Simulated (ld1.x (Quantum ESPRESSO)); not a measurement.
# Pseudopotential generation for indium: RRKJ, PBE, fully relativistic.

ld1.x (Quantum ESPRESSO) 7.5 input, shortened:

```
&input
   title='In', zed=49., rel=2, dft='PBE', iswitch=3,
   config='[Kr] 4d10 5s2 5p1 5d-2', rel_dist='average'
 /
 &inputp
   pseudotype=2, tm=.false., rho0=0.02, lloc=-1, rcloc=1.90,
   nlcc=.true.
 /
3
5S  1  0   2.00   0.00  1.70  1.70  0.0
5P  2  1   1.00   0.00  2.15  2.15  0.0
5D  3  2  -2.00   0.15  1.70  1.70  0.0
 &test
   configts(1)='5s2 5p1'
 /
```

Open shells are filled in proportion to 2j + 1 (rel_dist='average').

All-electron outer shells of the reference configuration (PBE, scalar-relativistic, ld1.x):

```
shell  level (eV)  outermost node (bohr)  outermost maximum (bohr)
   4p      -78.13                   0.42                      0.82
   4d      -18.62                   0.40                      0.94
   5s       -8.21                   1.02                      2.16
   5p       -2.52                   1.14                      2.85
```

Does the generator finish with these settings?

No. ld1.x (Quantum ESPRESSO) 7.5 stopped with "compute_chi: n is too large": the Bessel-function wave could not be built (negative determinant in compute_phi), and the routine for χ then failed on it.

Time and hardware: the calculation behind this lasted 0.16 s of wall time on one thread (processor not recorded).
